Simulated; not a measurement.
Consider the formal exchange of groups at a C–Si bond: `C[SiH2][GeH2][Cl]` + `FC([SiH3])S` → `C[SiH2]C(F)S` + `[SiH3][GeH2][Cl]`.

Program: an electronic-structure code. Geometries: PBE0-D4/def2-TZVP. ΔE: electronic, gas phase. CBS: MP2 limit from def2 TZ/QZ plus the TZ coupled-cluster correction, frozen cores. DFT in def2-TZVPP. For Ge outer-core shells are correlated without core-valence functions, which leaves a few kJ/mol of doubt a bond. Scalar relativity is left out up to krypton. Each species was taken in one conformer, which may not be the lowest.

`C[SiH2][GeH2][Cl]`:

Z-matrix (Å, degrees):
```
C
Si 1 1.870
H 1 1.092 2 110.9
H 1 1.092 2 110.6 3 -120.2
H 1 1.092 2 110.1 3 119.8
Ge 2 2.382 1 109.5 3 -63.2
H 2 1.487 1 111.5 3 178.1
H 2 1.490 1 111.7 3 56.7
Cl 6 2.177 2 105.4 1 -50.9
H 6 1.539 2 114.6 1 64.4
H 6 1.538 2 115.7 1 -167.3
```

`FC([SiH3])S`:

Cartesian coordinates in Å:
```
F 1.742 -0.848 -0.003
C 0.464 -0.605 -0.495
Si -0.160 1.077 0.133
S -0.675 -1.928 -0.102
H 0.528 -0.616 -1.588
H -1.397 1.424 -0.609
H 0.876 2.118 -0.086
H -0.449 0.941 1.583
H -0.931 -1.562 1.167
```

`C[SiH2]C(F)S`:

Cartesian coordinates in Å:
```
C -0.374 -0.177 -1.556
Si -0.672 -0.637 0.227
C 0.300 0.511 1.395
F -0.229 1.799 1.319
S 2.067 0.502 1.113
H -0.560 0.888 -1.713
H 0.646 -0.405 -1.874
H -1.054 -0.736 -2.202
H -2.113 -0.492 0.565
H -0.240 -2.029 0.520
H 0.194 0.179 2.433
H 2.034 0.597 -0.227
```

`[SiH3][GeH2][Cl]`:

```xyz
8

Si   -0.648    0.816   -0.681
Ge    0.473   -0.700    0.772
Cl    2.051   -1.619   -0.398
H    -1.750    1.489    0.057
H    -1.205    0.059   -1.829
H     0.323    1.831   -1.161
H    -0.411   -1.853    1.274
H     1.167   -0.024    1.966
```

| species | r2SCAN-D4 energy (Eh) |
| --- | --- |
| `C[SiH2][GeH2][Cl]` | -2869.01458 |
| `FC([SiH3])S` | -828.58450 |
| `C[SiH2]C(F)S` | -867.90626 |
| `[SiH3][GeH2][Cl]` | -2829.69358 |

(1) Work out ΔE.

Largest T1 diagnostic among the species: 0.012.

Answers

(1) ΔE = (-867.90626) + (-2829.69358) − (-2869.01458) − (-828.58450) = -0.00076 Eh = -2.0 kJ/mol. CCSD(T)/CBS gives -1.6 kJ/mol.

Leaving LDA and LC-ωPBE aside and taking each functional with its dispersion term where it has one, the values, not all of them listed here, spread over 1.5 kJ/mol, from B97M-V to PBE-D4.

Wall times of runs on species here (8 to 12 atoms): PBE-D4/def2-TZVPP single point (4 runs), 1.7 to 5.5 s each; LC-wPBE/def2-TZVPP single point (3 runs), 3.2 to 3.7 s each; r2SCAN-D4/def2-TZVPP single point (4 runs), 2.9 to 11 s each; B97M-V/def2-TZVPP single point (4 runs), 11 to 20 s each; CCSD(T)/def2-TZVPP single point (4 runs), 90 s to 3.7 min each; PBE0-D4/def2-TZVP vibrational analysis (4 runs), 2.3 to 3.7 min each. They ran on 2 to 4 threads of various Arm Neoverse and Intel Xeon processors (where recorded). Some hosts were shared with other jobs. The program was a development build.
